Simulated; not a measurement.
O2+, 6 electrons, occupied as [He] 2s2 2p2 (the NIST ground configuration).

Calculated with a radial shooting solver on a logarithmic mesh with Libxc functionals: non-relativistic Kohn-Sham, r2SCAN, spin-polarised, spherical densities, point nucleus; open shells are filled with parallel spins first; meta-GGA in the generalised Kohn-Sham scheme.

Energy parts (Ry):
total: -146.44883
kinetic: 146.16204
electron-nucleus: -331.40182
Hartree: 53.61814
exchange-correlation: -14.82719

Orbitals (lengths in bohr, moments of r in powers of bohr; <r^-3> diverges for s and p1/2; r(max) is where P^2 peaks):
| orbital | occ. | eigenvalue (Ry) | <r^4> | <r^-3> | <1/r> | r(max) |
|---|---|---|---|---|---|---|
| 1s up | 1 | -41.41113 | 0.007630 | - | 7.623 | 0.1294 |
| 1s down | 1 | -41.24216 | 0.007398 | - | 7.649 | 0.1292 |
| 2s up | 1 | -4.54902 | 2.691 | - | 1.428 | 0.8265 |
| 2s down | 1 | -4.08920 | 3.129 | - | 1.371 | 0.8453 |
| 2p up | 2 | -3.36350 | 3.027 | 7.312 | 1.321 | 0.7394 |
| 2p down | 0 | -2.88476 | 3.816 | 6.663 | 1.263 | 0.7751 |

The highest occupied level is 2p up at -45.763 eV. Spin moment in Bohr magnetons: 2. For comparison, the ionisation energy in NIST's Atomic Spectra Database is 54.936 eV (semi-empirical). In exact Kohn-Sham theory the highest level is minus the ionisation energy, but local and semilocal functionals leave it too shallow, through self-interaction and a potential that decays too fast; potentials with the right tail come closer. Virial ratio -V/T = 2.00196. The density falls to 0.001 e/bohr^3 at r = 2.55 bohr.

Run time: the calculation behind this took 0.07 s of wall time on one thread (processor not recorded).
